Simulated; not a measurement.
Neutral polonium, 84 electrons, occupied as [Xe] 4f14 5d10 6s1 6p4 5f1 (not the ground configuration). Method: scalar-relativistic Kohn-Sham, PBEsol, spin-polarised, spherical densities, finite nucleus; open shells are filled with parallel spins first (spin-orbit coupling, left out, can overturn this in heavy ions); Fermi nuclear charge, rms radius 5.5628 fm; computed with a radial shooting solver on a logarithmic mesh with Libxc functionals.

X-ray form factor f0, the Fourier transform of the density (f0(0) = 84):

sin(theta)/lambda (1/angstrom)  f0 (electrons)
0.05                                    81.802
0.1                                     78.872
0.15                                    74.943
0.2                                     70.818
0.25                                    66.848
0.3                                     63.114
0.4                                     56.308
0.5                                     50.362
0.6                                     45.294
0.8                                     37.360
1                                       31.290
1.25                                    25.273
1.5                                     20.785
2                                       15.630

Time and hardware: the calculation behind this took 0.4 s of wall time on one thread (processor not recorded).
